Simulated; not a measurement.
Results of a calculation; reference values are marked as such.
Polarisability of neutral mendelevium, [Rn] 5f13 7s2, at imaginary frequency. Code: a radial shooting solver on a logarithmic mesh with Libxc functionals. Model: scalar-relativistic Kohn-Sham, PBE, spin-polarised, spherical densities, finite nucleus; open shells are filled with parallel spins first (spin-orbit coupling, left out, can overturn this in heavy ions); Fermi nuclear charge, rms radius 5.89 fm (estimated from 0.836 A^(1/3) + 0.57 fm). Response by self-consistent Sternheimer equations with the Hartree and adiabatic LDA kernel, the relativistic mass of each level held fixed and spin-orbit coupling left out.

w (hartree),alpha1(iw) (bohr^3)
0.00266,113.2
0.0143,112.2
0.0360,106.6
0.0697,92.13
0.118,69.59
0.186,46.68
0.280,29.43
0.413,18.42
0.605,11.79
0.892,7.680
1.35,4.906
2.12,2.900
3.59,1.475
6.94,0.5660
17.5,0.1254

Static values: alpha1 = 113.3 bohr^3 (16.79 angstrom^3; uncoupled 196.5). C6 = 1558, triple-dipole C9 = 123900 atomic units. One-pole (London) frequency 4 C6 / (3 alpha1^2) = 0.162 hartree, against 0.149 for minus the highest occupied eigenvalue. Recommended static value: 109 bohr^3 (Schwerdtfeger and Nagle, 2023 table).

The run behind this took 2.7 s on one thread (processor not recorded).
